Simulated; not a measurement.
Species: K2+. Configuration: [Ne] 3s2 3p5.

Method: scalar-relativistic Kohn-Sham, OLYP, spin-polarised, spherical densities, finite nucleus; open shells are filled with parallel spins first; Fermi nuclear charge, rms radius 3.4349 fm; computed with a radial shooting solver on a logarithmic mesh with Libxc functionals.

Energy parts (hartree):
part                       energy
total                  -601.03015
kinetic                 604.69830
electron-nucleus      -1416.72522
Hartree                 244.03243
exchange-correlation    -33.03566

Orbitals (lengths in bohr, moments of r in powers of bohr; r(90%) holds 90 % of the orbital's charge):
| orbital | occ. | eigenvalue (hartree) | r(90%) | <1/r> | <r^2> | <r> |
|---|---|---|---|---|---|---|
| 1s up | 1 | -130.3168 | 0.145 | 18.71 | 0.008839 | 0.08106 |
| 1s down | 1 | -130.3071 | 0.145 | 18.71 | 0.008838 | 0.08105 |
| 2s up | 1 | -13.88718 | 0.603 | 3.808 | 0.1773 | 0.3867 |
| 2s down | 1 | -13.88010 | 0.602 | 3.808 | 0.1771 | 0.3866 |
| 2p up | 3 | -11.19682 | 0.577 | 3.707 | 0.1515 | 0.3496 |
| 2p down | 3 | -11.18432 | 0.577 | 3.707 | 0.1514 | 0.3496 |
| 3s up | 1 | -2.10085 | 1.83 | 1.130 | 1.737 | 1.229 |
| 3s down | 1 | -2.04738 | 1.84 | 1.124 | 1.755 | 1.235 |
| 3p up | 3 | -1.46753 | 2.06 | 1.009 | 2.125 | 1.347 |
| 3p down | 2 | -1.41770 | 2.09 | 1.000 | 2.170 | 1.359 |
| 3d up | 0 | -0.58415 | 3.16 | 0.6953 | 4.400 | 1.875 |
| 3d down | 0 | -0.55066 | 3.32 | 0.6703 | 4.835 | 1.962 |
| 4s up | 0 | -0.54139 | 4.80 | 0.3873 | 12.65 | 3.364 |
| 4s down | 0 | -0.53527 | 4.83 | 0.3842 | 12.82 | 3.387 |

The highest occupied level is 3p down at -38.577 eV. The density falls to 0.001 e/bohr^3 at r = 3.09 bohr. Spin moment in Bohr magnetons: 1. For comparison, the ionisation energy in NIST's Atomic Spectra Database is 45.803 eV (semi-empirical). In exact Kohn-Sham theory the highest level is minus the ionisation energy, but local and semilocal functionals leave it too shallow, through self-interaction and a potential that decays too fast; potentials with the right tail come closer.

Cost: the calculation behind this needed 0.14 s of wall time on one thread (processor not recorded).
